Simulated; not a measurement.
Harmonic frequencies (cm⁻¹) at PBE0-D4/def2-TZVP from the program: 44, 95, 298, 380, 412, 669, 738, 824, 896, 956, 1176, 1288, 1349, 1350, 1443, 1447, 1462, 1463, 3033, 3034, 3104, 3105, 3144, 3146.

(1) Which molecule is it?
A. `CBCF`
B. `CB(C)F`
C. `CB(F)[SiH3]`
D. `BC(C)F`

Results:

(1) B.

Wall times of runs on species here: PBE0-D4/def2-TZVP vibrational analysis (4 runs), 57 s to 2.4 min each. They ran on 2 to 4 threads of Arm Neoverse V2 or Intel Xeon Platinum 8559C (where recorded). Some shared hosts; development build.
